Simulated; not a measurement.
`[SiH3][N]([SiH3])[ZnH]` + CH₃OH → `C[O][ZnH]` + `[SiH3]N[SiH3]`  (ligand exchange at a Zn–N bond)

Calculated with an electronic-structure code (gas phase, PBE0-D4/def2-TZVP geometries, no zero-point term in ΔE). CCSD(T)/CBS adds triple-zeta CCSD(T) − MP2 to the extrapolated MP2 energy (def2 sets, frozen cores). This one scheme is used for every species. DFT in def2-TZVPP. Scalar relativity is left out up to krypton.

```tsv
level	ΔE (kJ/mol)
LDA (SPW92)	6.5
PBE0	7.4
```

(1) What does CCSD(T)/CBS give? (Best estimate.)

Largest T1 diagnostic among the species: 0.017.

Results:

(1) The program gave: +11.9 kJ/mol. The listed levels differ from it by -5.4, -4.5 kJ/mol.

The D4 term adds +7.2 kJ/mol with B3LYP and +3.9 kJ/mol with PBE0; it sums over pairs of atoms, weighted by their polarisabilities, and B3LYP, whose exchange is more repulsive, gets the larger term. Leaving LDA and LC-ωPBE aside and taking each functional with its dispersion term where it has one, the values, not all of them listed here, spread over 10.5 kJ/mol, from BLYP-D4 to PBE-QIDH. LDA lies +3.4 kJ/mol from PBE without D4.

CCSD(T)/CBS has its own doubt, a few kJ/mol, so smaller differences from it don't rank the levels.

B3LYP here is the variant with VWN-RPA as its local correlation; programs differ in this.

Wall times of runs on species here (6 to 11 atoms): BLYP-D4/def2-TZVPP single point (4 runs), 1.2 to 3.5 s each; PBE0-D4/def2-TZVP vibrational analysis (4 runs), 29 s to 2.8 min each. They ran on 2 to 4 threads of AMD EPYC 7R13 or Arm Neoverse V2 (where recorded). Some hosts were shared, so the times are rough. The program was a development build.
